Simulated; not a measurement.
Competing steps

Reactants: SiHCl₃ ([Cl][SiH]([Cl])[Cl]) + CH₄ (brackets give SMILES or just the links). Saddle points were found for several chosen steps; others may exist. Gas-phase electronic energies, without zero-point energy, by CCSD(T) at an estimated basis limit (MP2 extrapolated from triple and quadruple zeta, plus CCSD(T) − MP2 in triple zeta); the program, def2-TZVPP and QZVPP, frozen cores, on PBE0-D4/def2-TZVP structures. Extrapolation: Hartree–Fock as exp(−7.88 √X), correlation as X^−2.97. No counterpoise correction.

Question: Rank the steps by the energy of their saddle points, lowest first, and give each saddle's height above the lowest. (An estimate is asked for; the value comes from the calculation.)
A. four-centre ligand exchange, to CH₄Cl₂Si ([CH3][SiH]([Cl])[Cl]) + HCl (breaks or loosens Cl–Si, C–H; forms Cl–H, C–Si)
B. four-centre ligand exchange, to CH₃Cl₃Si ([CH3][Si]([Cl])([Cl])[Cl]) + H₂ (breaks or loosens C–H, H–Si; forms C–Si, H–H)

Answer: By the calculation: A (0.00 kcal/mol), B (9.02 kcal/mol). Heights count from the lowest.

The lowest of these saddles lies at 66.58 kcal/mol relative to the separated reactants.

Question: Does the lowest of these saddles lead to the lowest end structure (the products still in contact)? (Judge from chemistry; the calculation decides.)

Answer: The calculation gives: No: the step over a higher saddle ends lower. Relative to the separated reactants, the ends lie at 19.43 (CH₄Cl₂Si ([CH3][SiH]([Cl])[Cl]) + HCl); 1.33 (CH₃Cl₃Si ([CH3][Si]([Cl])([Cl])[Cl]) + H₂) kcal/mol.

The T1 diagnostic stays at or below 0.010.

For scale, one of the runs: CCSD(T)/def2-TZVPP, 269 basis functions, launched by `dft run in.yaml --threads 8 --pin off --events-out ev --progress --plain --max-ram 19148MiB`. Time: 2.5 min of wall clock on 8 CPU threads of an Intel Xeon; the host was shared. Peak host memory: 6.3 GiB.
